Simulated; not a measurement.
Two structures of C$_{3}$H$_{10}$AlF, closed shell, reached by relaxing down either side of one saddle point (PBE0-D4/def2-TZVP). Energies are electronic, without zero-point energy. Basis: def2-TZVPP and def2-QZVPP; cores frozen in the correlated methods. Extrapolation: Hartree–Fock as exp(−7.88 √X), correlation as X^−2.97. First:

Al1  (0.950, 0.015, -0.311)
F2  (1.888, -1.262, 0.195)
C3  (0.018, -0.197, -2.004)
C4  (1.100, 1.660, 0.717)
H5  (-0.427, -1.644, 1.109)
C6  (-1.377, -1.103, 1.133)
H7  (0.657, 0.121, -2.835)
H8  (-0.890, 0.410, -2.052)
H9  (-0.255, -1.238, -2.191)
H10  (1.200, 1.462, 1.787)
H11  (1.992, 2.218, 0.413)
H12  (0.243, 2.324, 0.569)
H13  (-2.010, -1.434, 0.313)
H14  (-1.232, -0.020, 1.069)
H15  (-1.859, -1.313, 2.087)
(Å)

Second:

Al1  (0.037, 0.123, -0.090)
F2  (1.284, -1.577, 0.414)
C3  (-0.089, -0.077, -2.034)
C4  (1.071, 1.585, 0.704)
H5  (0.594, -1.944, 0.929)
C6  (-1.348, -0.759, 1.031)
H7  (0.872, 0.092, -2.529)
H8  (-0.789, 0.654, -2.455)
H9  (-0.448, -1.066, -2.335)
H10  (1.273, 1.431, 1.769)
H11  (2.032, 1.729, 0.201)
H12  (0.530, 2.534, 0.619)
H13  (-1.691, -1.734, 0.661)
H14  (-2.243, -0.124, 1.025)
H15  (-1.087, -0.868, 2.091)
(Å)

Which bonds change from the first to the second?

C₂H₆AlF ([CH3][Al]([CH3])[F]) + CH₄ → C₃H₉Al ([CH3][Al]([CH3])[CH3]) + HF (still joined by a long Al–F bond); bonds formed: Al1–C6, F2–H5; bonds broken: H5–C6; bonds weakened to dative contacts: Al1–F2.

Give the saddle point's structure and its height above each. (An estimate is asked for; the value comes from the calculation.)

The calculation gives: 2.016 eV above the first and 0.120 eV above the second (CCSD(T) at an estimated basis limit (MP2 extrapolated from triple and quadruple zeta, plus CCSD(T) − MP2 in triple zeta)).
Al1  (0.190, 0.064, -0.118)
F2  (1.214, -1.523, 0.577)
C3  (-0.008, -0.192, -2.042)
C4  (1.015, 1.651, 0.666)
H5  (0.276, -1.556, 0.957)
C6  (-1.249, -0.837, 1.043)
H7  (0.917, 0.039, -2.579)
H8  (-0.781, 0.469, -2.450)
H9  (-0.293, -1.217, -2.300)
H10  (1.253, 1.514, 1.725)
H11  (1.940, 1.927, 0.151)
H12  (0.347, 2.516, 0.597)
H13  (-2.082, -1.032, 0.362)
H14  (-1.555, -0.068, 1.759)
H15  (-1.185, -1.755, 1.653)
(Å)

The T1 diagnostic stays at or below 0.011.

Labels in which every atom is bracketed show which atoms are joined, not bond orders.

For scale, one of the runs: CCSD(T)/def2-TZVPP, 306 basis functions, launched by `dft run in.yaml --threads 8 --pin off --events-out ev --progress --plain --max-ram 19148MiB`. The run took 3.5 min on 8 CPU threads of an Arm Neoverse V1 (shared host), with 11 GiB of host memory at its peak.
